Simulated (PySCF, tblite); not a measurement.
Isomers of C5H7N3, one GFN2-xTB conformer each. Single-point energies are computed at PBE0/pcSseg-1 (PySCF, gas phase, no added dispersion term), electronic only.

Task: Rank them by PBE0/pcSseg-1 energy, lowest first (kcal/mol).
A. `[CH2:1]=[CH:2][CH2:3][n:4]1[cH:5][cH:6][n:7][n:8]1` with C1–C2–C3–N4 124°, C2–C3–N4–C5 -62°
B. `CC1=NC=NN=C1C`
C. `[CH2:1]=[CH:2][c:3]1[cH:4][n:5][n:6][n:7]1[CH3:8]` with C1–C2–C3–C4 0°
D. `[cH:1]1[n:2][nH:3][n:4][c:5]1[CH:6]1[CH2:7][CH2:8]1` with N4–C5–C6–C7 -33°
E. `[CH2:1]=[CH:2][CH2:3][n:4]1[n:5][cH:6][cH:7][n:8]1` with C1–C2–C3–N4 125°, C2–C3–N4–N5 -101°
F. `[cH:1]1[cH:2][n:3][n:4]([CH:5]2[CH2:6][CH2:7]2)[n:8]1` with N3–N4–C5–C6 145°
G. `[CH2:1]=[CH:2][c:3]1[n:4][n:5][c:6]([CH3:7])[nH:8]1` with C1–C2–C3–N4 0°

Result: G (0.0), B (3.4), D (15.1), E (18.1), C (18.4), F (19.3), A (23.2).

As drawn, the lowest has an N–H bond, which the highest lacks. Neighbours under 2.5 kcal/mol apart (C=CCn1nccn1 and C=Cc1cnnn1C; C=Cc1cnnn1C and c1cnn(C2CC2)n1) can change places with a better method, another conformer or zero-point energy. GFN2-xTB itself gives, in the same order: 0.0, 1.0, 11.3, 14.6, 12.5, 6.8, 19.0. Both levels put the same isomer lowest; measured from each level's own lowest isomer, the values differ by up to 12.5 kcal/mol (c1cnn(C2CC2)n1: 6.8 against 19.3).

Task: Which frontier levels, dipoles and rotational constants go with these structures?

Result: 
| SMILES | HOMO (eV, PBE0/pcSseg-1) | LUMO (eV) | dipole (D) | A, B, C (MHz) |
| --- | --- | --- | --- | --- |
| C=Cc1nnc(C)[nH]1 | -6.65 | -0.97 | 5.46 | 7312, 1324, 1129 |
| Cc1ncnnc1C | -6.69 | -1.71 | 3.63 | 3285, 2405, 1413 |
| c1n[nH]nc1C1CC1 | -7.13 | -0.06 | 0.67 | 6271, 1445, 1293 |
| C=CCn1nccn1 | -7.63 | -0.22 | 0.47 | 5981, 1323, 1222 |
| C=Cc1cnnn1C | -6.86 | -1.27 | 4.69 | 3612, 1965, 1283 |
| c1cnn(C2CC2)n1 | -7.21 | -0.01 | 0.63 | 6258, 1582, 1402 |
| C=CCn1ccnn1 | -7.56 | -0.38 | 4.72 | 6426, 1294, 1156 |

Task: What happens when harmonic zero-point energies from GFN2-xTB frequencies are added?

Result: 
```tsv
SMILES	ZPE (kcal/mol)	electronic (kcal/mol)	with ZPE (kcal/mol)
C=Cc1nnc(C)[nH]1	73.1	0.0	0.0
Cc1ncnnc1C	73.0	3.4	3.2
c1n[nH]nc1C1CC1	74.8	15.1	16.8
C=CCn1nccn1	73.6	18.1	18.6
C=Cc1cnnn1C	73.3	18.4	18.5
c1cnn(C2CC2)n1	74.7	19.3	20.9
C=CCn1ccnn1	73.4	23.2	23.4
```

The zero-point energies span 1.8 kcal/mol. The lowest isomer stays, but the order above it changes.

Wall times with 15 atoms in the input, where recorded: PBE0/pcSseg-1 NMR shielding in PySCF (7 runs), 16 to 60 s each. They ran on one thread of various Arm Neoverse and Intel Xeon processors (where recorded). The times give a sense of scale. Some hosts were shared with other jobs.
